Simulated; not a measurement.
`B[SiH](O)[SiH3]` + `[OH][AlH2]` → `O[SiH]([SiH3])[O][AlH2]` + BH₃ at 298.15 K and 1 bar (cleavage of the Si–B bond).

Gas-phase electronic energies from the program, PBE0-D4/def2-TZVP geometries. CCSD(T)/CBS is the MP2 limit (def2-TZVPP, def2-QZVPP) plus CCSD(T) − MP2 in def2-TZVPP, frozen cores. This one scheme is used for every species. Each species was taken in one conformer, which may not be the lowest.

```csv
species,CCSD(T)/CBS energy (Eh),H − E (kJ/mol),S (J/(mol·K))
`B[SiH](O)[SiH3]`,-682.33266,201.1,361.7
`[OH][AlH2]`,-319.03157,82.3,252.8
`O[SiH]([SiH3])[O][AlH2]`,-974.86715,202.2,426.0
BH₃,-26.55200,78.7,188.3
```

H − E and S are ideal-gas, rigid-rotor, harmonic terms from PBE0-D4/def2-TZVP, for one conformer and one mirror image of each species. 1 Eh = 2625.50 kJ/mol, R = 8.31446 J/(mol·K).

Problem. By hand: ΔE, ΔH, ΔS and ΔG.

Solution. ΔE = (-974.86715) + (-26.55200) − (-682.33266) − (-319.03157) = -0.05492 Eh = -144.2 kJ/mol. Δ(H − E) = 202.2 + 78.7 − 201.1 − 82.3 = -2.5, so ΔH = -146.7 kJ/mol. ΔS = 426.0 + 188.3 − 361.7 − 252.8 = -0.2 J/(mol·K). ΔG = -146.7 − 298.15 × (-0.2)/1000 = -146.6 kJ/mol.

Problem. By hand: the equilibrium constant, and the temperature at which ΔG would vanish if ΔH and ΔS stayed fixed.

Solution. log₁₀ K = −ΔG/(RT ln 10) = 25.7. ΔG = 0 at ΔH/ΔS = 733500 K, far beyond where these terms or the molecules hold.

The number of gas molecules stays the same, so ΔS is small and ΔH decides. A doubt of 5 kJ/mol in ΔE shifts log₁₀ K by 0.9 here. Other conformers and mirror images would add mixing entropy, several J/(mol·K) or more a flexible species. Modes under 60 cm⁻¹, often nearly free rotors, make the harmonic entropy too high. These are equilibria of isolated gas molecules and say nothing of rates. Largest T1 diagnostic: 0.014 (customary marks: 0.02 for closed shells, 0.045 for open ones).

Wall-clock times of runs on species here (4 to 12 atoms): PBE0-D4/def2-TZVPP single point (4 runs), 0.45 to 4.4 s each; PBE0-D4/def2-TZVP relaxation (4 runs), 2 to 55 s each; MP2/def2-QZVPP single point (2 runs), 29 to 30 s each; CCSD(T)/def2-TZVPP single point (4 runs), 0.85 s to 8.5 min each. They ran on 2 to 4 threads of Arm Neoverse V1 or Arm Neoverse V2 (where recorded). Some hosts were shared, and the program was a development build.
